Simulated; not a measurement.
Start from `[F][In]([SH])[O][SiH3]` and change one element to get `FB(S)O[SiH3]`.

PBE0-D4/def2-TZVP geometries, multiplicity 1. Each molecule was computed in one conformer, which needn't be the lowest.

Elements past krypton have def2 core potentials.

```tsv
property	`[F][In]([SH])[O][SiH3]`
size of the dipole moment (ωB97M-V/def2-TZVPP) / D	1.98
HOMO–LUMO gap (B3LYP/def2-TZVPP) / eV	5.38
zero-point energy (PBE0-D4/def2-TZVP) / kJ/mol	105.0
HOMO–LUMO gap (ωB97M-V/def2-TZVPP) / eV	10.07
HOMO–LUMO gap (PBE0/def2-TZVPP) / eV	5.95
LUMO energy (B3LYP/def2-TZVPP) / eV	-2.72
```

Q: Give the same properties after the change, and the shifts. (Best estimate.)

A: The calculation gave: 
```tsv
property	`FB(S)O[SiH3]`	shift
size of the dipole moment (ωB97M-V/def2-TZVPP) / D	0.96	-1.02
HOMO–LUMO gap (B3LYP/def2-TZVPP) / eV	7.28	1.90
zero-point energy (PBE0-D4/def2-TZVP) / kJ/mol	123.4	18.4
HOMO–LUMO gap (ωB97M-V/def2-TZVPP) / eV	11.66	1.59
HOMO–LUMO gap (PBE0/def2-TZVPP) / eV	7.77	1.82
LUMO energy (B3LYP/def2-TZVPP) / eV	-0.46	2.26
```

With PBE0 the HOMO rises by 0.34 eV and the LUMO rises by 2.16 eV, so the gap widens by about 1.82 eV. PBE moves the HOMO by 0.32 eV and ωB97M-V by 0.35 eV. Dipoles are sizes alone; their direction can turn.

B3LYP here is the variant with VWN-RPA as its local correlation; programs differ in this.

Wall times of runs on species here (9 atoms): PBE0-D4/def2-TZVPP single point (2 runs), 4.5 to 6.5 s each; B97M-V/def2-TZVPP single point (2 runs), 14 to 17 s each; PBE0-D4/def2-TZVP relaxation (2 runs), 94 s to 2.2 min each; PBE0-D4/def2-TZVP vibrational analysis (2 runs), 3 to 4.4 min each. They ran on 4 threads of Arm Neoverse N1. The hosts were shared, and the program was a development build.
